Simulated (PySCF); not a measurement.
In(Cl)2(Me)(OH2) (CH₅Cl₂InO), SMILES O.[In]([Cl])([Cl])[CH3] (of its parts, which are bonded in the computed structure), neutral, multiplicity 1.

Coordinates come from a B3LYP-D3(BJ)/def2-SVP optimisation. The structure was generated by enumeration; whether it is a known compound was not checked. The def2 effective core potentials stand for the cores of In; spin–orbit coupling is left out.

Level of theory: PySCF with TDA-ωB97X/def2-SVPD.

Vertical excitations. The molecule is in vacuum. State labels are in the subgroup Cs.

```tsv
state	symmetry	energy (eV)	λ (nm)	f	main pairs
S1	A"	6.48	191	0.047	HOMO−1→LUMO 79 %
S2	A'	6.54	190	0.220	HOMO→LUMO 71 %, HOMO−4→LUMO 11 %
S3	A"	6.64	187	0.002	HOMO−2→LUMO 82 %
S4	A'	6.82	182	0.055	HOMO−3→LUMO 80 %
S5	A'	7.30	170	0.037	HOMO→LUMO+1 47 %, HOMO−4→LUMO 28 %, HOMO→LUMO+2 9 %
S6	A'	7.53	165	0.338	HOMO−4→LUMO 37 %, HOMO→LUMO+1 27 %, HOMO→LUMO 17 %
S7	A"	7.68	161	0.171	HOMO−5→LUMO 52 %, HOMO−2→LUMO+1 25 %
S8	A"	7.72	161	0.000	HOMO−1→LUMO+1 77 %
S9	A'	8.24	150	0.111	HOMO−3→LUMO+1 68 %
S10	A"	8.27	150	0.129	HOMO−2→LUMO+1 34 %, HOMO−5→LUMO 21 %, HOMO→LUMO+3 15 %, HOMO−5→LUMO+1 10 %
T1	A'	5.49	226	0	HOMO→LUMO 77 %
T2	A"	6.04	205	0	HOMO−1→LUMO 79 %
T3	A"	6.31	196	0	HOMO−2→LUMO 78 %
T4	A'	6.46	192	0	HOMO−3→LUMO 77 %
```
Triplets are in the Tamm–Dancoff approximation.
